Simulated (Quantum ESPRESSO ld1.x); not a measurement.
All-electron atom: Ac1.375+ in [Xe] 4f14 5d10 6s1.625 6p6 7s2 (fractional occupations, a model configuration).

All-electron calculation, non-relativistic Kohn-Sham, PBE, spin-unpolarised, spherical densities, point nucleus; relativity is left out, which matters for an element this heavy. Program: ld1.x of Quantum ESPRESSO 7.5.

Energy parts (Ry):
part                       energy
total                  -47450.582
kinetic                 47440.707
electron-nucleus      -112515.400
Hartree                 18448.029
exchange-correlation     -823.917

Orbitals (lengths in bohr, moments of r in powers of bohr; r(90%) holds 90 % of the orbital's charge):
orbital   occ.  eigenvalue (Ry)  r(90%)      <r^2>
1s           2       -6891.3847  0.0302  0.0003858
2s           2       -1186.7113   0.109   0.005942
2p           6       -1146.6773  0.0969   0.004367
3s           2        -295.6643   0.259    0.03601
3p           6        -276.2469   0.251    0.03292
3d          10        -239.9843   0.226    0.02500
4s           2         -73.3107   0.544     0.1643
4p           6         -64.4770   0.551     0.1656
4d          10         -48.0527   0.562     0.1663
4f          14         -25.4309   0.577     0.1622
5s           2         -16.3305    1.13     0.7181
5p           6         -13.0248    1.20     0.7924
5d          10          -7.3260    1.38      1.024
6s       1.625          -3.2084    2.51      3.510
6p           6          -2.2824    2.83      4.399
7s           2          -0.7918    5.81      18.82

The highest occupied level is 7s at -10.773 eV. The density falls to 0.001 e/bohr^3 at r = 5.29 bohr. Summed over all electrons, <r^2> = 91.99 bohr^2, which gives a Langevin (diamagnetic) susceptibility term of -72.9 x 10^-6 cm^3/mol.

Time and hardware: the calculation behind this took 0.95 s (wall time) on one thread (processor not recorded).
